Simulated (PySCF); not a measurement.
Identify the unknown among the candidates.

All candidates are C8H18Si.

| technique | computed result |
| --- | --- |
| Rotational structure | rotational constants A, B, C: 1.711, 0.863, 0.740 GHz [GFN2-xTB] |
| 1H NMR | chemical shifts (computed TMS as zero) by class: 4.96 (1 H), 4.92 (1 H), 4.35 (1 H), 1.95 (1 H), 1.85 (3 H), 1.52 (1 H), 1.12 (1 H), 1.04 (3 H), 0.98 (3 H), -0.02 (3 H) ppm [GIAO PBE0/pcSseg-1] |
| 13C NMR | chemical shifts (computed TMS as zero) by class: 151.9 (1 C), 113.8 (1 C), 28.3 (1 C), 27.1 (1 C), 20.2 (1 C), 18.4 (1 C), 13.8 (1 C), -9.4 (1 C) ppm [GIAO PBE0/pcSseg-1] |
| Dipole | 0.44 D [PBE0/pcSseg-1] |
| NMR, other nuclei | isotropic shieldings of nuclei other than C and H, by class: 362 (1 Si) ppm [GIAO PBE0/pcSseg-1] |

Gas-phase values; electronic properties from PySCF, density fitting. Levels stand in brackets. Geometry: GFN2-xTB, one conformer, isolated molecule. Each NMR value is the plain mean over a class of atoms that symmetry, rotation or inversion makes alike.

Problem. Which candidate is it?
A. `C=C(C)C[Si@H](C)C(C)C`
B. `CCC[SiH]1CCCCC1`
C. `CC[C@@H](C)[C@H]1CC[C@H]1[SiH3]`

Solution. A. It is `C=C(C)C[Si@H](C)C(C)C`. Numbering: `[CH2:1]=[C:2]([CH3:3])[CH2:4][Si@H:5]([CH3:6])[CH:7]([CH3:8])[CH3:9]`. Its formula, C8H18Si, gives 1 degree of unsaturation: 0 rings and 1 π bond in the structure found. 8 carbons fall into 8 classes; from least to most shielded: fully substituted alkene carbon [C2] (151.9 ppm), terminal =CH2 carbon [C1] (113.8 ppm), sp3 carbon bound to silicon [C4] (28.3 ppm), allylic carbon [C3] (27.1 ppm), methyl carbon [C9] (20.2 ppm), methyl carbon [C8] (18.4 ppm), sp3 carbon bound to silicon [C7] (13.8 ppm), Si-methyl carbon [C6] (-9.4 ppm). Hydrogen classes from least to most shielded: 1 H on a terminal =CH2 carbon, C1 (4.96 ppm), 1 H on a terminal =CH2 carbon, C1 (4.92 ppm), 1 H on an SiH silicon, Si5 (4.35 ppm), 1 H on an sp3 carbon bound to silicon, C4 (1.95 ppm), 3 H on an allylic carbon, C3 (1.85 ppm), 1 H on an sp3 carbon bound to silicon, C4 (1.52 ppm), 1 H on an sp3 carbon bound to silicon, C7 (1.12 ppm), 3 H on a methyl carbon, C9 (1.04 ppm), 3 H on a methyl carbon, C8 (0.98 ppm, a mean of values up to 0.7 ppm apart in this geometry), 3 H on an Si-methyl carbon, C6 (-0.02 ppm). The other shieldings belong to: 362 ppm, SiH silicon [Si5]. The optimised geometry has point group C1 and is an asymmetric top.

The others, at the same levels:
- `CC[C@@H](C)[C@H]1CC[C@H]1[SiH3]` fails: its computed 13C shifts are 44.7 (1 C), 44.4 (1 C), 29.7 (1 C), 26.2 (1 C), 20.5 (1 C), 20.2 (1 C), 18.2 (1 C), 14.2 (1 C) ppm, 1H shifts are 3.84 (3 H), 2.23 (1 H), 2.05 (1 H), 2.04 (1 H), 2.02 (1 H), 1.79 (1 H), 1.52 (1 H), 1.48 (1 H), 0.98 (3 H), 0.94 (1 H), 0.83 (3 H), 0.60 (1 H) ppm and rotational constant A is 1.998 GHz (against 1.711 GHz).
- `CCC[SiH]1CCCCC1` fails: it has 6 carbon classes against 8; its computed 13C shifts are 34.1 (1 C), 28.2 (2 C), 22.1 (1 C), 21.5 (1 C), 15.9 (1 C), 12.9 (2 C) ppm, 1H shifts are 4.19 (1 H), 2.08 (2 H), 1.80 (1 H), 1.31 (2 H), 1.30 (2 H), 1.12 (3 H), 1.05 (1 H), 0.88 (2 H), 0.68 (2 H), 0.65 (2 H) ppm and rotational constant A is 2.286 GHz (against 1.711 GHz).

Each candidate is one conformer, not necessarily the lowest. Dipoles, sizes and rotational constants follow the conformer. The torsions of the flexible species, by atom-mapped SMILES:
- `[CH2:1]=[C:2]([CH3:3])[CH2:4][Si@H:5]([CH3:6])[CH:7]([CH3:8])[CH3:9]`: C1–C2–C4–Si5 -102°, C2–C4–Si5–C6 176°, C4–Si5–C7–C8 63°
- `[CH3:1][CH2:2][C@@H:3]([CH3:4])[C@H:5]1[CH2:6][CH2:7][C@H:8]1[SiH3:9]`: C1–C2–C3–C4 63°, C2–C3–C5–C6 60°

The conformers of `CCC[SiH]1CCCCC1` aren't listed.

Time and hardware: 3 timed runs behind this (PBE0/pcSseg-1 NMR shielding; inputs of 27 atoms) took 63 s to 3.3 min of wall time each, on one thread of Arm Neoverse N1 or Intel Xeon at 2.5 GHz (where recorded). Some hosts were shared with other jobs.
